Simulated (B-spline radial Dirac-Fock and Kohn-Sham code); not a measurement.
## Photoemission from Bh at 2540 eV, detector at θ = 30°, φ = 0°

System: neutral bohrium, [Rn] 5f14 6d5 7s2 (predicted ground configuration). These are calculated numbers from an atomic code on a B-spline grid; the model is Dirac-Hartree-Slater photoionisation with a Latter tail; cross sections with all multipoles, angular parameters from the dipole term and its interference with E2. Thresholds are orbital energies of the model. For linearly polarised light dσ/dΩ = σ/(4π) [1 + β P₂(cos θ) + (δ + γ cos²θ) sin θ cos φ], with θ from the polarisation vector and φ the angle between the beam and the projection of the electron momentum on the plane normal to the polarisation. The dipole factor is 1 + βP₂ and the non-dipole term is the rest of the bracket. Open shells are filled statistically over j.

Input of the calculation (task.json; shells as n, l, electrons):

```json
{"items": [{
  "Z": 107,
  "q": 0,
  "cfg": [[1, 0, 2], [2, 0, 2], [2, 1, 6], [3, 0, 2], [3, 1, 6], [3, 2, 10], [4, 0, 2], [4, 1, 6], [4, 2, 10], [4, 3, 14], [5, 0, 2], [5, 1, 6], [5, 2, 10], [5, 3, 14], [6, 0, 2], [6, 1, 6], [6, 2, 5], [7, 0, 2]],
  "A": 270,
  "rrms": 5.9733,
  "do": "xps",
  "hv": [56.0, 60, 60.2, 127.0, 151.0, 187.0, 286.0, 342.0, 362.0, 373.0, 400, 508.0, 682.0, 739.0, 882.0, 1253.6, 2000, 2540.0, 4200.0, 4450.0, 5630.0, 5850.0, 6000, 6190.0, 8810.0, 9251.7, 10000.0, 10400.0, 12000, 15000]
}]}
```

Command: `python xray2_run.py task.json out`

| subshell | threshold (eV) | σ (kb) | β | γ | δ | dipole factor | non-dipole term | dσ/dΩ (kb/sr) |
| --- | --- | --- | --- | --- | --- | --- | --- | --- |
| 4s | 2505.9 | 13.3 | 0.67 | 0.85 | 0.032 | 1.422 | +0.335 | 1.86 |
| 4p1/2 | 2291.1 | 9.21 | -0.15 | -0.16 | 0.360 | 0.905 | +0.120 | 0.751 |
| 4p3/2 | 1720.8 | 65.9 | 0.71 | 0.42 | 0.078 | 1.444 | +0.198 | 8.62 |
| 4d3/2 | 1381.1 | 96.5 | 0.63 | 0.15 | 0.041 | 1.393 | +0.076 | 11.3 |
| 4d5/2 | 1284.1 | 143 | 1.05 | 0.10 | 0.021 | 1.657 | +0.049 | 19.5 |
| 4f5/2 | 835.7 | 157 | 0.97 | 0.04 | 0.065 | 1.606 | +0.048 | 20.6 |
| 4f7/2 | 807.5 | 196 | 0.99 | 0.06 | 0.068 | 1.619 | +0.056 | 26.1 |
| 5s | 620.2 | 5.54 | 1.11 | 0.93 | 0.004 | 1.693 | +0.351 | 0.902 |
| 5p1/2 | 526.2 | 4.68 | 1.22 | 1.00 | -0.034 | 1.763 | +0.359 | 0.790 |
| 5p3/2 | 368.4 | 20.8 | 1.20 | 0.33 | -0.006 | 1.750 | +0.121 | 3.09 |
| 5d3/2 | 229.9 | 23.6 | 1.06 | 0.02 | -0.001 | 1.663 | +0.009 | 3.14 |
| 5d5/2 | 206.8 | 33.8 | 1.37 | -0.02 | 0.002 | 1.853 | -0.007 | 4.96 |
| 5f5/2 | 46.61 | 21.0 | 1.13 | 0.16 | 0.065 | 1.709 | +0.092 | 3.00 |
| 5f7/2 | 42.24 | 25.8 | 1.13 | 0.18 | 0.067 | 1.708 | +0.100 | 3.71 |
| 6s | 103.3 | 1.37 | 1.18 | 0.86 | 0.001 | 1.737 | +0.321 | 0.224 |
| 6p1/2 | 71.61 | 1.05 | 1.35 | 0.87 | -0.041 | 1.841 | +0.307 | 0.179 |
| 6p3/2 | 42.37 | 3.66 | 1.27 | 0.29 | -0.012 | 1.792 | +0.101 | 0.551 |
| 6d3/2 | 8.26 | 1.04 | 1.12 | 0.01 | -0.001 | 1.699 | +0.003 | 0.141 |
| 6d5/2 | 6.35 | 1.31 | 1.40 | -0.03 | 0.002 | 1.877 | -0.009 | 0.195 |
| 7s | 9.20 | 0.151 | 1.19 | 0.84 | 0.001 | 1.745 | +0.317 | 0.0248 |
